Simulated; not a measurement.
**Energy profile**

The step: C₃H₉B ([CH3][B]([CH3])[CH3]) + ZnClF → C₂H₆BCl ([CH3][B]([CH3])[Cl]) + CH₃FZn ([CH3][Zn][F]); bonds formed: B1–Cl6, C2–Zn5; bonds broken: B1–C2, Zn5–Cl6 (atoms numbered as in the saddle structure below).

```
atom    x (Å)    y (Å)    z (Å)
  B1  -0.5744   0.2844  -0.0645
  C2   1.3218  -0.7992   0.4192
  C3  -0.3637   0.7078  -1.5639
  C4  -1.5475  -0.8514   0.4057
 Zn5   1.4355   1.0575   1.1573
 Cl6  -0.7898   1.8481   1.0503
  F7   2.6036   2.1580   1.9049
  H8   2.3921  -0.7994   0.1686
  H9   0.8453  -1.2492  -0.4457
 H10   1.1604  -1.4541   1.2771
 H11  -1.2839   1.1918  -1.9107
 H12   0.4444   1.4255  -1.7243
 H13  -0.1856  -0.1538  -2.2128
 H14  -2.5737  -0.4945   0.2584
 H15  -1.4505  -1.1061   1.4627
 H16  -1.4342  -1.7657  -0.1824
```

Electronic energies by CCSD(T) at an estimated basis limit (MP2 extrapolated from triple and quadruple zeta, plus CCSD(T) − MP2 in triple zeta), on PBE0-D4/def2-TZVP structures; C$_{3}$H$_{9}$BClFZn, closed shell; no counterpoise correction. Program: an electronic-structure code. Basis: def2-TZVPP and def2-QZVPP. Cores are frozen in the correlated methods. The 3s and 3p shells of Cu and Zn are frozen; filled d shells are correlated. Extrapolation: Hartree–Fock as exp(−7.88 √X), correlation as X^−2.97.

(1) Give the profile in eV, counted from the separated reactants. (Judge from chemistry; the value comes from the calculation.)

The T1 diagnostic stays at or below 0.017. The end structure is not quite a true minimum (one mode of 41i cm⁻¹).

## Answers

(1) By the calculation:
```json
{"point": "separated: C$_{3}$H$_{9}$B (linked as [CH3][B]([CH3])[CH3]; B1, C2, C3, C4, H8, H9, H10, H11, H12, H13, H14, H15, H16; singlet) + ZnClF (linked as [F][Zn][Cl]; Zn5, Cl6, F7; singlet)", "eV": "0.000"}
{"point": "start structure", "eV": "-0.252"}
{"point": "saddle", "eV": "0.571"}
{"point": "end structure", "eV": "0.131"}
{"point": "separated: C$_{2}$H$_{6}$BCl (linked as [CH3][B]([CH3])[Cl]; B1, C3, C4, Cl6, H11, H12, H13, H14, H15, H16; singlet) + CH$_{3}$FZn (linked as [CH3][Zn][F]; C2, Zn5, F7, H8, H9, H10; singlet)", "eV": "0.310"}
```

Ligand swaps between two centres remove the fluorinated layer in thermal atomic layer etching, and scramble precursors in the gas phase.

For scale, one of the runs: CCSD(T)/def2-TZVPP, 387 basis functions, launched by `dft run in.yaml --threads 4 --pin off --events-out ev --progress --plain --max-ram 66560MiB --backend cuda --devices 0, --max-vram 37GiB`. The run took 26 s on 4 CPU threads of an AMD EPYC 7R13 and a share of one NVIDIA H100 (shared host), with 0.93 GiB of host memory at its peak.
